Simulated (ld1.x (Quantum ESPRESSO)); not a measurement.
# Building the ultrasoft potential for Po (Z = 84) (PBE, fully relativistic).

The input file (ld1.x (Quantum ESPRESSO) 7.5):

```
&input
   title='Po', zed=84., rel=2, dft='PBE', iswitch=3,
   config='[Xe] 4f14 5d10 6s2 6p4', rel_dist='average',
   nld=3, rlderiv=2.30, eminld=-3.0, emaxld=5.0, deld=0.02
 /
 &inputp
   pseudotype=3, tm=.true., lloc=-1, rcloc=1.55,
   nlcc=.false.,
   file_pseudopw='Po.UPF', file_wfcaegen='ae.wfc', file_wfcncgen='nc.wfc', file_beta='beta', file_chi='chi', file_wfcusgen='us.wfc'
 /
4
6S  1  0   2.00   0.00  2.00  2.10  0.0
6S  1  0   0.00  -0.15  2.00  2.10  0.0
6P  2  1   4.00   0.00  1.65  2.00  0.0
6P  2  1   0.00   4.00  1.65  2.00  0.0
 &test
   configts(1)='6s2 6p4'
 /
```

Command:

```bash
ld1.x < Po.in > Po.out
```

The program printed (shortened: banner, matrices, multipoles, cross overlaps and the repeated all-electron block are left out):

```
[... start of the log left out ...]
     Warning: convergence not achieved
     Computing logarithmic derivative in   2.31163
     Computing the partial wave expansion
     R is outside the sphere for l=    0 j= 0.50
     R is outside the sphere for l=    0 j= 0.50
     R is outside the sphere for l=    1 j= 0.50
     R is outside the sphere for l=    1 j= 0.50
     R is outside the sphere for l=    1 j= 1.50
     R is outside the sphere for l=    1 j= 1.50

     ---------------------- Testing the pseudopotential ----------------------

     Po
     dirac relativistic calculation

     atomic number is 84.00   valence charge is  6.00
     dft =PBE   lsd =0 sic =0 latt =0  beta=0.20 tr2=1.0E-14
     mesh =1283 r(mesh) =  98.90732 xmin = -7.00 dx = 0.01250

     n l  j  nl             e AE (Ry)       e PS (Ry)    De AE-PS (Ry)
     1 0 0.5 6S   1( 2.00)       -1.23504       -1.23504        0.00000
     2 1 0.5 6P   1( 1.33)       -0.54429       -0.54428       -0.00000
     2 1 1.5 6P   1( 2.67)       -0.36647       -0.36647        0.00000

     eps = 4.6E-05  iter =201

     Etot =  -44495.514322 Ry,  -22247.757161 Ha, -605392.313209 eV
     Etotps =   -15.930313 Ry,      -7.965156 Ha,    -216.742944 eV

     Ekin =       4.636436 Ry,       2.318218 Ha,      63.081926 eV
     Encl =     -35.621649 Ry,     -17.810825 Ha,    -484.657230 eV
     Ehrt =      12.706277 Ry,       6.353138 Ha,     172.877703 eV
     Ecxc =      -3.247034 Ry,      -1.623517 Ha,     -44.178147 eV
     Epseu=       5.595658 Ry,       2.797829 Ha,      76.132803 eV

     ---------------------- End of pseudopotential test ----------------------
```

The run took about 1.4 s on one core of a shared server CPU.
